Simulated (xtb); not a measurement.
The xtb input:
```
$ xtb mol.xyz --gfn 2 --chrg -1 --opt vtight --json

# file mol.xyz
5

B     -0.38861261    -0.02417950    -0.02307783
N      0.81950915    -0.56711994     0.02186061
H     -1.37965419    -0.76509369     0.00428145
H     -0.64874590     1.21462014     0.04287960
H      1.58812149     0.18649367     0.01291972
```

Problem. Give the HOMO-LUMO gap at the level GFN2-xTB run with xtb 6.7.1.

Solution. 5.23 eV

Problem. Give the total energy at the end of the optimisation at the level GFN2-xTB.

Solution. -5.838541 Ha
